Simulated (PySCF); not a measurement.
TPSS on Po⁻ (polonium, charge -1), [Xe] 4f14 5d10 6s2 6p5, 2P determinant. All numbers are calculated (PySCF 2.14, a scalar-relativistic core potential, in aug-cc-pVQZ-PP with ECP60MDF).

```
cycle= 1 E= -237.786781704121  delta_E= -0.0105  |g|= 0.0142  |ddm|= 0.638
cycle= 2 E= -237.786884204403  delta_E= -0.000103  |g|= 0.00706  |ddm|= 0.0477
cycle= 3 E= -237.786912147982  delta_E= -2.79e-05  |g|= 0.00626  |ddm|= 0.0389
cycle= 4 E= -237.786935226659  delta_E= -2.31e-05  |g|= 0.000375  |ddm|= 0.0153
cycle= 5 E= -237.786935388873  delta_E= -1.62e-07  |g|= 0.00017  |ddm|= 0.00185
cycle= 6 E= -237.786935424426  delta_E= -3.56e-08  |g|= 7.34e-06  |ddm|= 0.000631
cycle= 7 E= -237.786935424479  delta_E= -5.24e-11  |g|= 5.01e-07  |ddm|= 3.08e-05
converged SCF energy = -237.786935424479  <S^2> = 0.75400732  2S+1 = 2.0040033
```

Highest occupied orbital energy: 0.695 eV; ⟨L²⟩ = 2.03; populations by l: s 4.00, p 11.00, d 10.00, f 0.00.

Q: Can this result be used?

A: With care. The calculation finished and met its thresholds. Energies and moments cover only the electrons outside the core potential. Spin-orbit coupling, absent here, splits the open shell strongly. At TPSS the highest occupied level has a positive energy, so only the finite basis holds that electron; in a semilocal or global hybrid functional this comes from self-interaction and does not mean that the real anion is unbound.
